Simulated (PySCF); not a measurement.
C6H14S2, SMILES S(C)CCCCSC. Atoms are numbered in the order given.

```xyz
22

C      0.6231     4.6769     0.0000
S     -0.6567     3.3856     0.0000
C      0.4181     1.9062     0.0000
C     -0.4267     0.6353     0.0000
C      0.4267    -0.6353     0.0000
C     -0.4181    -1.9062     0.0000
S      0.6567    -3.3856     0.0000
C     -0.6231    -4.6769     0.0000
H      1.2563     4.6142    -0.8989
H      0.1052     5.6465     0.0000
H      1.2563     4.6142     0.8989
H      1.0698     1.9342     0.8899
H      1.0698     1.9342    -0.8899
H     -1.0886     0.6392    -0.8835
H     -1.0886     0.6392     0.8835
H      1.0886    -0.6392     0.8835
H      1.0886    -0.6392    -0.8835
H     -1.0698    -1.9342     0.8899
H     -1.0698    -1.9342    -0.8899
H     -1.2563    -4.6142     0.8989
H     -0.1052    -5.6465     0.0000
H     -1.2563    -4.6142    -0.8989
```

Geometry: B3LYP-D3(BJ)/def2-SVP. The values are those of a single conformer.

These are PBE/def2-SVP (PySCF) values and carry that method's errors.

Atomic charges (e):

```json
[
 {"atom": "C1", "meta-Löwdin": "-0.35", "Mulliken": "-0.12", "IAO": "-0.49", "Löwdin": "-0.18"},
 {"atom": "S2", "meta-Löwdin": "0.00", "Mulliken": "-0.11", "IAO": "(withheld)", "Löwdin": "0.20"},
 {"atom": "C3", "meta-Löwdin": "-0.21", "Mulliken": "-0.10", "IAO": "(withheld)", "Löwdin": "-0.14"},
 {"atom": "C4", "meta-Löwdin": "-0.17", "Mulliken": "-0.01", "IAO": "-0.24", "Löwdin": "-0.06"},
 {"atom": "C5", "meta-Löwdin": "-0.17", "Mulliken": "-0.01", "IAO": "-0.24", "Löwdin": "-0.06"},
 {"atom": "C6", "meta-Löwdin": "-0.21", "Mulliken": "-0.10", "IAO": "(withheld)", "Löwdin": "-0.14"},
 {"atom": "S7", "meta-Löwdin": "0.00", "Mulliken": "-0.11", "IAO": "(withheld)", "Löwdin": "0.20"},
 {"atom": "C8", "meta-Löwdin": "-0.35", "Mulliken": "-0.12", "IAO": "-0.49", "Löwdin": "-0.18"},
 {"atom": "H9", "meta-Löwdin": "0.11", "Mulliken": "0.06", "IAO": "0.14", "Löwdin": "0.02"},
 {"atom": "H10", "meta-Löwdin": "0.12", "Mulliken": "0.07", "IAO": "0.16", "Löwdin": "0.04"},
 {"atom": "H11", "meta-Löwdin": "0.11", "Mulliken": "0.06", "IAO": "0.14", "Löwdin": "0.02"},
 {"atom": "H12", "meta-Löwdin": "0.10", "Mulliken": "0.05", "IAO": "(withheld)", "Löwdin": "0.02"},
 {"atom": "H13", "meta-Löwdin": "0.10", "Mulliken": "0.05", "IAO": "(withheld)", "Löwdin": "0.02"},
 {"atom": "H14", "meta-Löwdin": "0.09", "Mulliken": "0.03", "IAO": "0.13", "Löwdin": "0.03"},
 {"atom": "H15", "meta-Löwdin": "0.09", "Mulliken": "0.03", "IAO": "0.13", "Löwdin": "0.03"},
 {"atom": "H16", "meta-Löwdin": "0.09", "Mulliken": "0.03", "IAO": "0.13", "Löwdin": "0.03"},
 {"atom": "H17", "meta-Löwdin": "0.09", "Mulliken": "0.03", "IAO": "0.13", "Löwdin": "0.03"},
 {"atom": "H18", "meta-Löwdin": "0.10", "Mulliken": "0.05", "IAO": "(withheld)", "Löwdin": "0.02"},
 {"atom": "H19", "meta-Löwdin": "0.10", "Mulliken": "0.05", "IAO": "(withheld)", "Löwdin": "0.02"},
 {"atom": "H20", "meta-Löwdin": "0.11", "Mulliken": "0.06", "IAO": "0.14", "Löwdin": "0.02"},
 {"atom": "H21", "meta-Löwdin": "0.12", "Mulliken": "0.07", "IAO": "0.16", "Löwdin": "0.04"},
 {"atom": "H22", "meta-Löwdin": "0.11", "Mulliken": "0.06", "IAO": "0.14", "Löwdin": "0.02"}
]
```

Problem. Some entries are withheld; supply them. (The exact figures need the calculation; the answer reports its results.)

Solution. 
- S2, IAO: 0.08
- C3, IAO: -0.32
- C6, IAO: -0.32
- S7, IAO: 0.08
- H12, IAO: 0.13
- H13, IAO: 0.13
- H18, IAO: 0.13
- H19, IAO: 0.13

Problem. Give the Mayer and Wiberg (Löwdin basis) orders of the bonds. (The exact figures need the calculation; the answer reports its results.)

Solution. 
```
bond    Mayer  Wiberg
------  -----  ------
C1–S2    1.03    1.16
S2–C3    1.02    1.12
C3–C4    1.07    1.06
C4–C5    1.11    1.03
C5–C6    1.07    1.06
C6–S7    1.02    1.12
S7–C8    1.03    1.16
C1–H9    0.96    0.97
C1–H10   0.97    0.98
C1–H11   0.96    0.97
C3–H12   0.94    0.95
C3–H13   0.94    0.95
C4–H14   0.93    0.93
C4–H15   0.93    0.93
C5–H16   0.93    0.93
C5–H17   0.93    0.93
C6–H18   0.94    0.95
C6–H19   0.94    0.95
C8–H20   0.96    0.97
C8–H21   0.97    0.98
C8–H22   0.96    0.97
```
